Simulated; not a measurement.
A made-up structure of CHBClF, singlet:

```xyz
5
angstrom
F 1.0083 1.6522 -0.4490
C -0.0711 0.6955 0.0088
B 0.0526 -0.8629 0.0033
Cl 0.0916 -2.7362 0.0403
H -1.0815 1.2514 0.3966
```

It is relaxed with PBE-D4/def2-SVP and then PBE0-D4/def2-TZVP. Atoms count as bonded within 1.22 times the sum of their covalent radii (H–H: 0.88 Å). The end point is not checked to be a true minimum.

Q: Does its bonding change? (A judgement: the text doesn't fix the answer.)

A: The calculation gives: No: no bond forms or breaks.

Where it ends: The first stage lowers the energy by 1.33 eV in 7 steps. It ends as CHBClF ([F][CH][B][Cl]):
```xyz
5
angstrom
F 0.9004 1.4752 -0.4006
C -0.0635 0.6210 0.0079
B 0.0469 -0.7704 0.0029
Cl 0.0819 -2.4431 0.0357
H -0.9657 1.1174 0.3541
```

Labels in which every atom is bracketed show which atoms are joined, not bond orders.

For scale, one of the runs: PBE0-D4/def2-TZVP relaxation, 136 basis functions, launched by `dft run in.yaml --threads 2 --pin off --events-out ev --progress --plain --max-ram 4352MiB`. The run took about 18 s on 2 CPU threads of an Arm Neoverse V1 (shared host).
